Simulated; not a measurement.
`C#C[SiH](F)OC` + `CNBN` → `CN(C)BN` + `C#C[SiH](O)F`  (substitution at a C–O bond)

Program: an electronic-structure code. Geometries: PBE0-D4/def2-TZVP. ΔE: electronic, gas phase. CCSD(T)/CBS is the MP2 limit (def2-TZVPP, def2-QZVPP) plus CCSD(T) − MP2 in def2-TZVPP, frozen cores. DFT in def2-TZVPP. B3LYP here is the variant with VWN-RPA as its local correlation; programs differ in this. Each species was taken in one conformer, which may not be the lowest.

`C#C[SiH](F)OC`:

```xyz
11

C    -0.908    1.890    1.566
C    -0.599    1.391    0.513
Si   -0.081    0.659   -1.072
F    -1.412    0.207   -1.820
O     0.902   -0.601   -0.824
C     0.695   -1.660    0.089
H    -1.188    2.333    2.495
H     0.633    1.614   -1.931
H     0.355   -1.288    1.060
H    -0.042   -2.367   -0.300
H     1.645   -2.179    0.223
```

`CNBN`:

```xyz
11

C     1.666   -0.135   -0.463
N     0.399   -0.347    0.187
B    -0.785    0.369   -0.071
N    -1.999    0.113    0.602
H     2.452    0.154    0.245
H     2.011   -1.025   -1.001
H     1.563    0.672   -1.189
H     0.407   -1.081    0.877
H    -0.759    1.237   -0.900
H    -2.122   -0.590    1.309
H    -2.832    0.634    0.404
```

`CN(C)BN`:

Cartesian coordinates in Å:
```
C 0.499 -1.082 -0.753
N -0.145 0.102 -0.255
C -0.922 0.788 -1.254
B -0.052 0.572 1.072
N 0.689 -0.062 2.092
H 1.089 -1.570 0.023
H -0.234 -1.812 -1.122
H 1.175 -0.848 -1.586
H -1.383 1.675 -0.820
H -0.298 1.102 -2.102
H -1.718 0.145 -1.654
H -0.642 1.579 1.352
H 1.222 -0.907 1.989
H 0.721 0.319 3.019
```

`C#C[SiH](O)F`:

```xyz
8

C     1.090    0.066    1.849
C     0.543    0.178    0.780
Si   -0.321    0.360   -0.811
O    -1.443   -0.799   -0.998
F     0.789    0.265   -1.947
H     1.577   -0.031    2.793
H    -1.002    1.655   -0.941
H    -1.233   -1.694   -0.726
```

CCSD(T)/CBS gives -31.7 kJ/mol.

(1) Another level gave -24.8 kJ/mol. Which?
A. B3LYP-D4/def2-TZVPP
B. CCSD(T)/def2-TZVPP
C. LDA (SPW92)/def2-TZVPP
D. BLYP/def2-TZVPP

Largest T1 diagnostic among the species: 0.013.

Results:

(1) A. B3LYP-D4 -24.8, LDA (SPW92) -38.0, CCSD(T)/def2-TZVPP -31.3, BLYP -20.7 kJ/mol.

At CCSD(T), def2-SVP lies +5.2 kJ/mol from the extrapolated value and def2-TZVPP +0.4 kJ/mol. In def2-TZVPP, CCSD(T) changes the Hartree–Fock value by −16.1 kJ/mol (the triples alone add −2.1 kJ/mol) and MP2 changes it by −20.5 kJ/mol.

CCSD(T)/CBS has its own doubt, a few kJ/mol and more with outer-core shells, so smaller differences from it don't rank the levels.

Wall times of runs on species here (8 to 14 atoms): PBE0-D4/def2-TZVPP single point (4 runs), 2.9 to 3.5 s each; B3LYP-D4/def2-TZVPP single point (4 runs), 4.6 to 5.5 s each; CCSD(T)/def2-SVP single point (4 runs), 4.5 to 8 s each; PBE0-D4/def2-TZVP relaxation (4 runs), 24 to 40 s each; PBE0-D4/def2-TZVP vibrational analysis (4 runs), 2.5 to 3.2 min each; CCSD(T)/def2-TZVPP single point (4 runs), 2.1 to 4.5 min each. They ran on 2 to 4 threads of Arm Neoverse V1 (where recorded). Some hosts were shared, and the program was a development build.
